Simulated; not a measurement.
Neutral flerovium inside a hard spherical wall (all orbitals vanish at R), configuration held at [Rn] 5f14 6d10 7s2 7p2 and not refilled when levels cross. Method: scalar-relativistic Kohn-Sham, r2SCAN, spin-polarised, spherical densities, finite nucleus; open shells are filled with parallel spins first (spin-orbit coupling, left out, can overturn this in heavy ions); meta-GGA in the generalised Kohn-Sham scheme; Fermi nuclear charge, rms radius 6.1 fm (estimated from 0.836 A^(1/3) + 0.57 fm); computed with a radial shooting solver on a logarithmic mesh with Libxc functionals. Eigenvalues in eV for spin up, with the zero of energy where the potential of the charges vanishes at infinity; a dash marks a level that is unbound or too diffuse for the functional's potential to be trusted. A positive occupied level is held by the wall or, in an anion where self-interaction has pushed it up, behind a barrier. The pressure on the wall is -dE/dV.

R (bohr)  E (hartree)  kinetic (hartree)    e(6p)    e(6d)    e(7s)   e(7p)  e(7d, empty)  e(6f, empty)  pressure (GPa)
free      -49237.3133          66244.503  -79.158  -17.661  -16.318  -3.859             -             -               0
20        -49237.3133          66244.503  -79.158  -17.661  -16.318  -3.859             -             -        < 0.0001
12        -49237.3132          66244.504  -79.146  -17.648  -16.307  -3.850         1.760         3.795         0.00190
10        -49237.3124          66244.511  -79.085  -17.589  -16.255  -3.802         2.433         5.268          0.0223
8         -49237.3061          66244.552  -78.798  -17.310  -16.020  -3.547         3.897         7.637           0.271
7         -49237.2933          66244.625  -78.416  -16.945  -15.721  -3.155         5.406         9.457           0.994
6         -49237.2563          66244.817  -77.681  -16.255  -15.158  -2.261         8.163        12.112            4.01
5         -49237.1373          66245.422  -76.147  -14.855  -13.954  -0.042        13.763        16.376            19.8
2.5       -49228.6113          66283.426  -45.148   16.535   28.155  68.523        121.46        72.377            6760

Cost: 9 timed runs behind this took 0.25 to 0.3 s of wall time each (median 0.28 s), on one thread (processor not recorded).
